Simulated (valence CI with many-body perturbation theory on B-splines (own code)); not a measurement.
## E1 transitions of Rn72+

Computed by relativistic CI+MBPT: four valence electrons over a frozen Dirac-Fock core [Ne], radial functions for each j: 11 s, 11 p, 9 d, 7 f, 5 g, 2 h, 1 i, with the one-electron correlation potential Σ1, the two-electron term Σ2, the three-electron term Σ3, Breit, model QED; selected CI, second order for the rest (own B-spline code, finite nucleus).

No measured spectrum was set against this ion. As an estimate, large intervals hold to a few tenths of a per cent, small ones and those within an open d or f shell to about a per cent.

Lines 51 to 100 of 259 in falling wavelength, among levels below 166.44 Ry, chosen from the strongest by gf and those to the six lowest levels. Wavelengths and rates use the calculated energies. Electric multipoles are in the length gauge, E1 and E2 with the static RPA response of the core. Weak lines are less certain than strong ones. Lines between different terms over intervals too small for the method are left out, as are lines whose strength nearly cancels. The highest levels of a list are the least certain.

Levels are named by their leading jj configuration (3d3/2^4 stands for four electrons in 3d with j = 3/2), which in mixed levels can hold well under half, so a name can repeat and another be missing. Letters in brackets count levels of one name in rising energy.

```csv
λ vac (Å),Upper,Lower,A (s⁻¹),S (a.u.)
49.53,(3s 3p1/2^2 3d3/2) J=2,(3s 3p1/2^2 3p3/2) J=1,1.34e+10,4.02e-03
49.49,(3s 3p1/2 3p3/2 3d3/2) J=2 [a],(3s 3p1/2 3p3/2^2) J=2 [a],1.85e+10,5.55e-03
49.16,(3s 3p1/2 3p3/2 3d3/2) J=2 [b],(3s 3p1/2 3p3/2^2) J=2 [b],3.41e+10,1.00e-02
49.14,(3p1/2^2 3p3/2 3d3/2) J=2,(3s 3p1/2 3p3/2 3d3/2) J=3 [a],5.32e+10,1.56e-02
48.54,(3s^2 3p1/2 3d3/2) J=2,(3s^2 3p1/2 3p3/2) J=2,1.60e+10,4.51e-03
48.45,(3p1/2^2 3p3/2^2) J=2,(3s 3p1/2 3p3/2^2) J=3,1.04e+11,2.91e-02
48.40,(3p1/2^2 3p3/2 3d3/2) J=3,(3s 3p1/2 3p3/2 3d3/2) J=4,1.13e+11,4.43e-02
47.45,(3s 3p1/2 3d3/2^2) J=3,(3s 3p1/2 3p3/2 3d3/2) J=2 [b],1.34e+10,4.96e-03
46.58,(3p1/2^2 3p3/2 3d3/2) J=1,(3p1/2^2 3p3/2^2) J=2,1.10e+11,1.64e-02
46.57,(3s^2 3p1/2 3d3/2) J=2,(3s^2 3p1/2 3p3/2) J=1,2.80e+08,6.99e-05
46.34,(3s 3p1/2 3d3/2^2) J=2,(3p1/2^2 3p3/2^2) J=2,2.29e+10,5.62e-03
45.63,(3s 3p1/2^2 3d3/2) J=1,(3s 3p1/2^2 3p3/2) J=2,8.80e+09,1.24e-03
44.31,(3s 3p1/2 3d3/2^2) J=2,(3s 3p1/2 3p3/2 3d3/2) J=3 [a],2.57e+10,5.51e-03
44.12,(3s 3p1/2^2 3d3/2) J=2,(3s 3p1/2^2 3p3/2) J=2,1.57e+10,3.34e-03
39.64,(3s^2 3p1/2 3d3/2) J=1,(3s^2 3p1/2 3p3/2) J=2,1.13e+10,1.04e-03
38.31,(3s^2 3p1/2 3d3/2) J=1,(3s^2 3p1/2 3p3/2) J=1,2.92e+09,2.43e-04
30.89,(3s 3p1/2 3p3/2 3d5/2) J=1 [a],(3s 3p1/2 3p3/2^2) J=1 [b],7.46e+10,3.26e-03
30.65,(3s 3p1/2^2 3d5/2) J=3,(3s^2 3p1/2 3d3/2) J=2,2.82e+09,2.80e-04
29.40,(3s 3p1/2^2 3d5/2) J=2,(3s^2 3p1/2 3d3/2) J=2,1.05e+08,6.61e-06
29.25,(3s 3p1/2 3p3/2 3d5/2) J=1 [b],(3s 3p1/2 3p3/2^2) J=1 [b],9.69e+10,3.59e-03
29.10,(3s 3p1/2 3p3/2 3d5/2) J=2 [b],(3s 3p1/2 3p3/2^2) J=2 [b],1.59e+11,9.67e-03
28.53,(3s 3p1/2 3p3/2 3d5/2) J=3 [c],(3s 3p1/2 3p3/2^2) J=2 [b],5.69e+10,4.56e-03
28.48,(3s 3p1/2 3p3/2 3d5/2) J=1 [a],(3s 3p1/2 3p3/2^2) J=0,1.54e+11,5.27e-03
28.28,(3s^2 3p3/2 3d5/2) J=2,(3s^2 3p3/2^2) J=2,3.96e+11,2.21e-02
28.25,(3s 3p1/2 3p3/2 3d5/2) J=1 [c],(3s 3p1/2 3p3/2^2) J=1 [b],1.56e+11,5.21e-03
28.19,(3s 3p1/2^2 3d5/2) J=2,(3s 3p1/2^2 3p3/2) J=1,3.88e+11,2.15e-02
28.19,(3s^2 3d3/2 3d5/2) J=3,(3s^2 3p3/2 3d3/2) J=2,5.15e+11,3.99e-02
28.04,(3s 3p1/2 3p3/2 3d5/2) J=0,(3s 3p1/2 3p3/2^2) J=1 [b],6.99e+11,7.60e-03
28.00,(3s^2 3p1/2 3d5/2) J=2,(3s^2 3p1/2 3p3/2) J=2,8.76e+10,4.75e-03
27.86,(3s^2 3p1/2 3d5/2) J=3,(3s^2 3p1/2 3p3/2) J=2,5.12e+11,3.82e-02
27.85,(3s 3p1/2 3p3/2 3d5/2) J=2 [a],(3s 3p1/2 3p3/2^2) J=2 [a],3.93e+11,2.09e-02
27.82,(3s 3p1/2 3p3/2 3d5/2) J=3 [b],(3s 3p1/2 3p3/2^2) J=3,4.22e+11,3.13e-02
27.56,(3s^2 3d3/2 3d5/2) J=3,(3s^2 3p3/2 3d3/2) J=3,8.85e+10,6.40e-03
27.53,(3s 3p1/2 3p3/2 3d5/2) J=4 [b],(3s 3p1/2 3p3/2^2) J=3,3.97e+11,3.68e-02
27.46,(3s 3p1/2 3p3/2 3d5/2) J=2 [d],(3s 3p1/2 3p3/2^2) J=1 [b],7.25e+11,3.70e-02
27.43,(3s^2 3p3/2 3d5/2) J=1,(3s^2 3p3/2^2) J=0,6.73e+11,2.06e-02
27.42,(3s^2 3d3/2 3d5/2) J=2,(3s^2 3p3/2 3d3/2) J=2,2.55e+11,1.30e-02
27.38,(3s^2 3d3/2 3d5/2) J=2,(3s^2 3p3/2 3d3/2) J=1,4.41e+11,2.24e-02
27.35,(3s 3p1/2^2 3d5/2) J=3,(3s 3p1/2^2 3p3/2) J=2,4.80e+11,3.39e-02
27.34,(3s^2 3p1/2 3d5/2) J=2,(3s^2 3p1/2 3p3/2) J=1,6.18e+11,3.12e-02
27.32,(3s 3p1/2 3p3/2 3d5/2) J=1 [c],(3s 3p1/2 3p3/2^2) J=1 [a],5.11e+11,1.54e-02
27.26,(3s 3p1/2 3p3/2 3d5/2) J=2 [b],(3s 3p1/2 3p3/2^2) J=3,1.63e+11,8.16e-03
27.23,(3s 3p1/2 3p3/2 3d5/2) J=2 [c],(3s 3p1/2 3p3/2^2) J=1 [a],6.36e+11,3.17e-02
27.17,(3s 3p1/2 3p3/2 3d5/2) J=3 [a],(3s 3p1/2 3p3/2^2) J=2 [a],7.49e+11,5.19e-02
27.11,(3s 3p1/2 3p3/2 3d5/2) J=3 [d],(3s 3p1/2 3p3/2^2) J=2 [b],7.73e+11,5.33e-02
27.11,(3s^2 3d3/2 3d5/2) J=1,(3s^2 3p3/2 3d3/2) J=0,3.47e+11,1.03e-02
27.10,(3s 3p1/2 3p3/2 3d5/2) J=2 [c],(3s 3p1/2 3p3/2^2) J=2 [b],2.46e+11,1.21e-02
27.08,(3s 3p1/2 3p3/2 3d5/2) J=1 [b],(3s 3p1/2 3p3/2^2) J=0,3.89e+11,1.14e-02
27.06,(3s^2 3d3/2 3d5/2) J=1,(3s^2 3p3/2 3d3/2) J=1,3.23e+11,9.48e-03
26.88,(3s^2 3d3/2 3d5/2) J=4,(3s^2 3p3/2 3d3/2) J=3,6.89e+11,5.94e-02
```

The calculation behind this took 3.4 min of wall time on one thread of Arm Neoverse V1. The host was shared with other jobs, which can slow a run.
